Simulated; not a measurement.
Q: These are the eigenvalues of the occupied orbitals of an atom or ion with whole-number occupations (hartree). All-electron calculation, Dirac Kohn-Sham, LDA (Slater exchange, Perdew-Wang correlation), spin-unpolarised, spherical densities, point nucleus. Program: a radial shooting solver on a logarithmic mesh with Libxc functionals.

1s1/2: -3516.600
2s1/2: -637.1595
2p1/2: -612.8130
2p3/2: -517.3368
3s1/2: -155.6023
3p1/2: -144.5727
3p3/2: -123.0528
3d3/2: -105.0765
3d5/2: -100.5493
4s1/2: -36.79928
4p1/2: -31.96508
4p3/2: -26.58124
4d3/2: -18.74145
4d5/2: -17.73771
4f5/2: -7.50947
4f7/2: -7.27065
5s1/2: -7.08072
5p1/2: -5.34865
5p3/2: -4.24276
5d3/2: -1.78453
5d5/2: -1.63966
6s1/2: -0.95262
6p1/2: -0.55646
6p3/2: -0.43256
5f5/2: -0.01604

Which element is it, and in what charge state? The configuration may be excited. Open shells, if any, fill j = l - 1/2 first.

A: Z = 85, astatine, charge 0: At in [Hg] 6p4 5f1. The list shows which subshells hold electrons but not how many an open one holds; the 1s level, -3516.6 hartree, gives Z - s = 83.9 by -(Z - s)^2/2, which with screening and relativity narrows Z to a few neighbours, and the depths of the outer levels then fix element, charge and occupations together.

Run time: the calculation behind this needed 0.19 s on one thread (processor not recorded).
